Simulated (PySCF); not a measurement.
## Two-component Hartree-Fock for Sg⁹⁴⁺ (seaborgium, charge +94)

Start: [Ne] 3s2. Calculated with PySCF 2.14 in an uncontracted even-tempered set (17 s from 45 bohr⁻², ratio 2.4; 15 p from 59 bohr⁻², ratio 2.4; 4 d from 190 bohr⁻², ratio 2.6; 4 f from 280 bohr⁻², ratio 2.6): generalised Hartree-Fock with the X2C-1e Hamiltonian and a Gaussian nucleus; one run each with spin-orbit coupling (SO) switched off, then screened by Boettger's factors.

```csv
spinor shell,electrons,"ε, spin-free (eV)","ε, screened SO (eV)",weight of nominal j (screened SO),"rms radius, screened SO (bohr)"
1s1/2,2,-176509.9,-176357.1,1.000,0.0120
2s1/2,2,-43067.4,-43028.1,1.000,0.0485
2p1/2,2,-35887.4,-42123.7,1.000,0.0399
2p3/2,4,-35887.4,-33979.3,1.000,0.0510
3s1/2,2,-17344.6,-17337.3,1.000,0.119
```

```
   quantity     spin-free   screened SO
E (hartree)  -26670.64311  -26853.73226
        M_J             0             0
       ⟨J²⟩         0.000         0.000
       ⟨L²⟩         0.000         0.202
       ⟨S²⟩         0.000         0.202
```

Breit and QED terms are absent; they matter most for the inner s and p1/2 levels.

Densities and radii are taken from the X2C orbitals without a picture-change correction, which distorts them close to the nucleus.

Without spin-orbit coupling the j labels of p, d and f shells carry no meaning; the spin-free column gives the mean over the occupied spinors of each nl shell.
